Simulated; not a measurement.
`NC(F)(F)[SiH3]` + H–F → `FC(F)(F)[SiH3]` + NH₃  (substitution at a C–N bond)

Computed with an electronic-structure code on PBE0-D4/def2-TZVP structures; ΔE is electronic, products minus reactants. CCSD(T)/CBS adds triple-zeta CCSD(T) − MP2 to the extrapolated MP2 energy (def2 sets, frozen cores). This one scheme is used for every species. Functionals use def2-TZVPP. Each species was taken in one conformer, which may not be the lowest.

```
       level  ΔE (kJ/mol)
      B97M-V        -16.4
       BHLYP        -17.3
     LC-ωPBE        -13.3
MP2/def2-SVP        -13.0
```

Question: What does CCSD(T)/CBS give? (Estimate.)

Answer: The calculation gave: -3.9 kJ/mol. The listed levels differ from it by -12.5, -13.4, -9.4, -9.1 kJ/mol.

Largest T1 diagnostic among the species: 0.013.

In def2-TZVPP, CCSD(T) changes the Hartree–Fock value by +16.4 kJ/mol (the triples alone add +1.6 kJ/mol) and MP2 changes it by +21.6 kJ/mol. At CCSD(T), def2-SVP lies −12.5 kJ/mol from the extrapolated value and def2-TZVPP −4.2 kJ/mol.

CCSD(T)/CBS has its own doubt, a few kJ/mol and more with outer-core shells, so smaller differences from it don't rank the levels.

Wall times of runs on species here (2 to 10 atoms): PBE0-D4/def2-TZVPP single point (4 runs), 0.15 to 2 s each; CCSD(T)/def2-TZVPP single point (4 runs), 0.25 s to 1.8 min each. They ran on 2 to 4 threads of AMD EPYC 7R13 or Arm Neoverse V2 (where recorded). Some hosts were shared, and the program was a development build.
